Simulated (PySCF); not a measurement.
Family: adamantane-like sesquioxide and sesquichalcogenide cages. Gas-phase values, no solvent. Each species was relaxed from one start; no search for lower structures was made at this level. Multiplicities of some members were assumed. In the def2 sets, heavy atoms carry core potentials. All members: neutral, multiplicity 1. Level: ωB97X-D3(BJ)/def2-SVP // B3LYP-D3(BJ)/def2-SVP (PySCF), beside PBE-D3(BJ)/def2-SVP // B3LYP-D3(BJ)/def2-SVP (PySCF) at the same geometries.  Orbital energies are measured against the vacuum level.

```tsv
species	HOMO, PBE (eV)	HOMO, ωB97X-D3(BJ) (eV)
B4O6	-7.20	-11.60
Ga4O6	-6.54	withheld
Sb4S6	-6.13	-9.37
As4Se6	-5.89	-9.32
Bi4O6	-5.80	-9.32
Y4O6	-4.64	-8.32
```

Problem. Fit y = a + b·x, y being the HOMO at the first level, to the 5 complete rows by least squares, with x = the PBE value in eV. Give a, b and the rms residual, and predict the withheld value.

Solution. Means of the 5 rows: x̄ = -5.932, ȳ = -9.586 eV. Σ(x − x̄)² = 3.3355 and Σ(x − x̄)(y − ȳ) = 4.1929, so b = 1.257 and a = ȳ − b·x̄ = -2.129 eV. The rms residual is 0.339 eV. At x = -6.54 the line gives -10.35 eV. The run for Ga4O6 gave -10.66 eV, so the line is off by 0.31 eV, within twice the rms residual.

Codes: PySCF.
